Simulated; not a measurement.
Reaction (formal hydrolysis of a Ge–Se bond): `C[O][GeH]([F])[SeH]` + H₂O → `C[O][GeH]([OH])[F]` + H₂Se

Calculated with an electronic-structure code (gas phase, PBE0-D4/def2-TZVP geometries, no zero-point term in ΔE). CBS: MP2 limit from def2 TZ/QZ plus the TZ coupled-cluster correction, frozen cores. This one scheme is used for every species. For Ge, Se outer-core shells are correlated without core-valence functions, which leaves a few kJ/mol of doubt a bond. Scalar relativity is left out up to krypton. Each species was taken in one conformer, which may not be the lowest.

| level | ΔE (kJ/mol) |
| --- | --- |
| CCSD(T)/def2-TZVPP | 10.8 |
| CCSD/CBS(def2) | 15.4 |

(1) What does CCSD(T)/CBS give? (An estimate is asked.)

Largest T1 diagnostic among the species: 0.012.

## Answers

(1) The program gave: +17.7 kJ/mol. The listed levels differ from it by -6.9, -2.3 kJ/mol.

The D4 term adds +6.4 kJ/mol with B3LYP and +3.5 kJ/mol with PBE0; it sums over pairs of atoms, weighted by their polarisabilities, and B3LYP, whose exchange is more repulsive, gets the larger term. In def2-TZVPP, CCSD(T) changes the Hartree–Fock value by +13.3 kJ/mol (the triples alone add +2.3 kJ/mol) and MP2 changes it by +17.9 kJ/mol.

B3LYP here is the variant with VWN-RPA as its local correlation; programs differ in this.

CCSD(T)/CBS has its own doubt, a few kJ/mol and more with outer-core shells, so smaller differences from it don't rank the levels.

Wall times of runs on species here (3 to 10 atoms): PBE0-D4/def2-TZVPP single point (4 runs), 0.2 to 6.5 s each on 2 threads; PBE0-D4/def2-TZVP relaxation (4 runs), 0.8 s to 1.9 min each on 2 threads, plus one NVIDIA H100 GPU for 2 of the runs. The processor was AMD EPYC 7R13 (where recorded). Some hosts and some GPUs were shared, so the times are rough. The program was a development build.
